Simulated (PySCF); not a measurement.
H3BFNO, singlet, at a GFN2-xTB geometry; PySCF with HF/6-31G*, SS(V)PE(acetonitrile).

The PySCF input:
```python
from pyscf import gto, scf, solvent

mol = gto.Mole()
mol.atom = '''
    B    -0.00829614   -0.00706802    0.01970268
    F     1.29199775   -0.19077503   -0.30200049
    O    -0.45875010   -0.44757323    1.21101917
    H     0.21039425   -0.87016956    1.74816308
    N    -0.83204018    0.63390601   -0.90016760
    H    -1.80449370    0.80370587   -0.72899744
    H    -0.49811753    0.96202282   -1.78665468
'''
mol.basis = '6-31g*'
mol.verbose = 4
mol.build()

mf = scf.RHF(mol)
mf = mf.PCM()
mf.with_solvent.method = 'SS(V)PE'
mf.with_solvent.eps = 35.688
mf.kernel()
```

What the program printed (banner, timings and long lists left out):

```
PySCF version 2.14.0

[INPUT] verbose = 4
[INPUT] num. atoms = 7
[INPUT] num. electrons = 32
[INPUT] charge = 0
[INPUT] spin (= nelec alpha-beta = 2S) = 0
[INPUT] symmetry False subgroup None
[INPUT] Mole.unit = angstrom
[INPUT] Symbol           X                Y                Z      unit          X                Y                Z       unit  Magmom
[INPUT]  1 B     -0.008296140000  -0.007068020000   0.019702680000 AA   -0.015677432491  -0.013356622043   0.037232669120 Bohr   0.0
[INPUT]  2 F      1.291997750000  -0.190775030000  -0.302000490000 AA    2.441521901054  -0.360512558106  -0.570698215584 Bohr   0.0
[INPUT]  3 O     -0.458750100000  -0.447573230000   1.211019170000 AA   -0.866912048617  -0.845790825387   2.288494562898 Bohr   0.0
[INPUT]  4 H      0.210394250000  -0.870169560000   1.748163080000 AA    0.397587510683  -1.644382150333   3.303549442276 Bohr   0.0
[INPUT]  5 N     -0.832040180000   0.633906010000  -0.900167600000 AA   -1.572328064834   1.197908747616  -1.701070230207 Bohr   0.0
[INPUT]  6 H     -1.804493700000   0.803705870000  -0.728997440000 AA   -3.409998886503   1.518783979005  -1.377605507109 Bohr   0.0
[INPUT]  7 H     -0.498117530000   0.962022820000  -1.786654680000 AA   -0.941305709545   1.817959655382  -3.376288024372 Bohr   0.0

nuclear repulsion = 115.041988430793
number of shells = 30
number of NR pGTOs = 120
number of NR cGTOs = 62
basis = 6-31g*
ecp = {}

******** <class 'pyscf.solvent._attach_solvent.PCMRHF'> ********
method = PCMRHF
initial guess = minao
damping factor = 0
level_shift factor = 0
DIIS = <class 'pyscf.scf.diis.CDIIS'>
diis_start_cycle = 1
diis_space = 8
diis_damp = 0
SCF conv_tol = 1e-09
SCF conv_tol_grad = None
SCF max_cycles = 50
direct_scf = True
direct_scf_tol = 1e-13
******** <class 'pyscf.solvent.pcm.PCM'> (In testing) ********

WARN: PCM is an experimental feature. It is still in testing.
Features and APIs may be changed in the future.

lebedev_order = 29 (302 grids per sphere)
eps = 35.688
frozen = False
Set gradient conv threshold to 3.16228e-05
Initial guess from minao.
PCM E_diel = -0.000297817268184107
Solvent Energy = -0.000297817268184107
init E= -255.826581779232
  HOMO = -0.314238767101052  LUMO = 0.12867495109573  gap/eV = 12.05230
PCM E_diel = -0.0152469417525625
Solvent Energy = -0.0152469417525625
cycle= 1 E= -255.276151321789  delta_E= 0.55  |g|= 0.603  |ddm|= 2.34
  HOMO = -0.411638980759957  LUMO = 0.236206580746526  gap/eV = 17.62878
PCM E_diel = -0.0109009815117759
Solvent Energy = -0.0109009815117759
cycle= 2 E= -255.337528233775  delta_E= -0.0614  |g|= 0.291  |ddm|= 0.536
  HOMO = -0.418481857379886  LUMO = 0.234243549205935  gap/eV = 17.76156
PCM E_diel = -0.0115428962558213
Solvent Energy = -0.0115428962558213
cycle= 3 E= -255.351759440746  delta_E= -0.0142  |g|= 0.0461  |ddm|= 0.177
  HOMO = -0.416960115241917  LUMO = 0.238622959028415  gap/eV = 17.83932
PCM E_diel = -0.0113746740009551
Solvent Energy = -0.0113746740009551
cycle= 4 E= -255.352372208844  delta_E= -0.000613  |g|= 0.00749  |ddm|= 0.0511
  HOMO = -0.415088433580092  LUMO = 0.238734673396689  gap/eV = 17.79143
PCM E_diel = -0.0113435673254162
Solvent Energy = -0.0113435673254162
cycle= 5 E= -255.352390993663  delta_E= -1.88e-05  |g|= 0.00264  |ddm|= 0.00998
  HOMO = -0.415843003507552  LUMO = 0.238555955154691  gap/eV = 17.80710
PCM E_diel = -0.0113376023160048
Solvent Energy = -0.0113376023160048
cycle= 6 E= -255.352392888173  delta_E= -1.89e-06  |g|= 0.000627  |ddm|= 0.00268
  HOMO = -0.415725906410097  LUMO = 0.238561713192216  gap/eV = 17.80407
PCM E_diel = -0.0113341110758202
Solvent Energy = -0.0113341110758202
cycle= 7 E= -255.35239308307  delta_E= -1.95e-07  |g|= 0.000138  |ddm|= 0.00113
  HOMO = -0.415729242816435  LUMO = 0.238559896113458  gap/eV = 17.80411
PCM E_diel = -0.0113333187174037
Solvent Energy = -0.0113333187174037
cycle= 8 E= -255.352393092855  delta_E= -9.78e-09  |g|= 4.19e-05  |ddm|= 0.000247
  HOMO = -0.415727646696861  LUMO = 0.238559092285751  gap/eV = 17.80405
PCM E_diel = -0.0113332064737852
Solvent Energy = -0.0113332064737852
cycle= 9 E= -255.352393093405  delta_E= -5.5e-10  |g|= 1.22e-05  |ddm|= 4.72e-05
  HOMO = -0.415725704290814  LUMO = 0.238559861801505  gap/eV = 17.80402
PCM E_diel = -0.0113331997122708
Solvent Energy = -0.0113331997122708
Extra cycle  E= -255.352393093446  delta_E= -4.09e-11  |g|= 6.75e-06  |ddm|= 1.32e-05
converged SCF energy = -255.352393093446
```
